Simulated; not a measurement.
Results of a calculation; reference values are marked as such.
Sg, configuration [Rn] 5f14 6d4 7s2.

Code: a radial shooting solver on a logarithmic mesh with Libxc functionals. Model: scalar-relativistic Kohn-Sham, LDA (Slater exchange, Perdew-Wang correlation), spin-polarised, spherical densities, finite nucleus; open shells are filled with parallel spins first (spin-orbit coupling, left out, can overturn this in heavy ions); Fermi nuclear charge, rms radius 5.97 fm (estimated from 0.836 A^(1/3) + 0.57 fm); hard spherical wall at 6 bohr.

Energy parts (hartree):
| part | energy |
|---|---|
| total | -40435.3117 |
| kinetic | 51203.7224 |
| electron-nucleus | -105723.7286 |
| Hartree | 14680.1652 |
| exchange-correlation | -595.4707 |

Orbitals (lengths in bohr, moments of r in powers of bohr; r(max) is where P^2 peaks; r(90%) holds 90 % of the orbital's charge):
| orbital | occ. | eigenvalue (hartree) | r(90%) | <r^2> | r(max) | <r> |
|---|---|---|---|---|---|---|
| 1s up | 1 | -6084.965 | 0.0205 | 0.0001704 | 0.006082 | 0.01088 |
| 1s down | 1 | -6084.966 | 0.0205 | 0.0001704 | 0.006082 | 0.01088 |
| 2s up | 1 | -1206.121 | 0.0719 | 0.002495 | 0.03816 | 0.04561 |
| 2s down | 1 | -1206.118 | 0.0719 | 0.002495 | 0.03816 | 0.04561 |
| 2p up | 3 | -940.6229 | 0.0734 | 0.002456 | 0.03433 | 0.04466 |
| 2p down | 3 | -940.6204 | 0.0734 | 0.002456 | 0.03433 | 0.04466 |
| 3s up | 1 | -317.8898 | 0.175 | 0.01611 | 0.1095 | 0.1184 |
| 3s down | 1 | -317.8887 | 0.175 | 0.01611 | 0.1095 | 0.1184 |
| 3p up | 3 | -246.4022 | 0.189 | 0.01855 | 0.1162 | 0.1263 |
| 3p down | 3 | -246.4011 | 0.189 | 0.01855 | 0.1162 | 0.1263 |
| 3d up | 5 | -197.6474 | 0.179 | 0.01570 | 0.09576 | 0.1160 |
| 3d down | 5 | -197.6455 | 0.179 | 0.01570 | 0.09576 | 0.1160 |
| 4s up | 1 | -87.61009 | 0.362 | 0.07237 | 0.2425 | 0.2532 |
| 4s down | 1 | -87.60789 | 0.362 | 0.07237 | 0.2425 | 0.2532 |
| 4p up | 3 | -64.41038 | 0.403 | 0.08885 | 0.2668 | 0.2798 |
| 4p down | 3 | -64.40823 | 0.403 | 0.08885 | 0.2668 | 0.2798 |
| 4d up | 5 | -45.84438 | 0.425 | 0.09579 | 0.2693 | 0.2888 |
| 4d down | 5 | -45.84190 | 0.425 | 0.09579 | 0.2693 | 0.2888 |
| 4f up | 7 | -27.80268 | 0.422 | 0.08824 | 0.2281 | 0.2763 |
| 4f down | 7 | -27.80038 | 0.422 | 0.08823 | 0.2281 | 0.2763 |
| 5s up | 1 | -21.21538 | 0.711 | 0.2858 | 0.4872 | 0.5056 |
| 5s down | 1 | -21.21060 | 0.712 | 0.2858 | 0.4872 | 0.5056 |
| 5p up | 3 | -13.60375 | 0.821 | 0.3766 | 0.5514 | 0.5792 |
| 5p down | 3 | -13.59930 | 0.821 | 0.3766 | 0.5515 | 0.5792 |
| 5d up | 5 | -7.03722 | 0.958 | 0.4968 | 0.6104 | 0.6617 |
| 5d down | 5 | -7.03210 | 0.957 | 0.4963 | 0.6104 | 0.6615 |
| 5f up | 7 | -1.03992 | 1.34 | 0.8934 | 0.7041 | 0.8665 |
| 5f down | 7 | -1.02523 | 1.33 | 0.8791 | 0.7035 | 0.8606 |
| 6s up | 1 | -3.29023 | 1.53 | 1.309 | 0.9983 | 1.083 |
| 6s down | 1 | -3.26262 | 1.53 | 1.297 | 0.9964 | 1.078 |
| 6p up | 3 | -1.45589 | 1.99 | 2.137 | 1.221 | 1.378 |
| 6p down | 3 | -1.40470 | 1.97 | 2.106 | 1.215 | 1.368 |
| 6d up | 4 | -0.12239 | 3.46 | 5.799 | 1.754 | 2.240 |
| 6d down | 0 | -0.05462 | 3.58 | 6.065 | 1.742 | 2.284 |
| 6f up | 0 | 0.42158 | 4.86 | 14.65 | 3.853 | 3.718 |
| 6f down | 0 | 0.45638 | 4.90 | 15.12 | 3.940 | 3.785 |
| 7s up | 1 | -0.23755 | 4.00 | 8.673 | 2.509 | 2.803 |
| 7s down | 1 | -0.17792 | 4.09 | 9.056 | 2.556 | 2.865 |
| 7p up | 0 | 0.04426 | 4.62 | 12.62 | 3.372 | 3.418 |
| 7p down | 0 | 0.08395 | 4.67 | 13.02 | 3.456 | 3.477 |
| 7d up | 0 | 0.40453 | 5.00 | 14.87 | 4.232 | 3.633 |
| 7d down | 0 | 0.43538 | 5.01 | 14.84 | 4.274 | 3.618 |

The highest occupied level is 6d up at -3.330 eV. The spin density at the nucleus is -16.78 e/bohr^3 (1s -0.50, 2s -3.52, 3s 1.09, 4s 1.27, 5s 0.40, 6s -78.78, 7s 63.25). The density falls to 0.001 e/bohr^3 at r = 4.62 bohr. The electron density at the nucleus is 2.33e+07 e/bohr^3 (large components only). Summed over all electrons, <r^2> = 79.66 bohr^2, which gives a Langevin (diamagnetic) susceptibility term of -63.1 x 10^-6 cm^3/mol.

The run behind this took 0.34 s of wall time on one thread (processor not recorded).
